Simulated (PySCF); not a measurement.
Calculation: PBE0-D3(BJ)/def2-TZVP in PySCF. Gas-phase values, no solvent. One relaxed conformer stands for a flexible species; it need not be the lowest. Excitations are Tamm–Dancoff values on a coarser integration grid. The basis has no diffuse functions, so Rydberg states are missing or too high.

Reference species (SMILES): `C=C[SiH2]C` (C–C–Si–C torsion 120°) (neutral, multiplicity 1).

* **T1 excitation (TDA)**: 4.24 eV
* **HOMO–LUMO gap**: 7.48 eV
* **S1–T1 gap (TDA)**: 2.42 eV
* **brightest of the four lowest singlets (TDA)**: 7.29 eV

After one change: the T1 excitation (TDA) increases by 2.21 eV; the HOMO–LUMO gap goes up by 0.79 eV; the S1–T1 gap (TDA) drops by 1.99 eV; the brightest of the four lowest singlets (TDA) goes up by 0.36 eV.

Problem. Name the change that produced these shifts. The new species is one of these.
(A) `C/C=C/[SiH3]`
(B) `C[SiH]1CC1`
(C) `C=CC[SiH3]` (C–C–C–Si torsion 106°)
(D) `C1C[SiH2]C1`

Solution. D, `C1C[SiH2]C1`
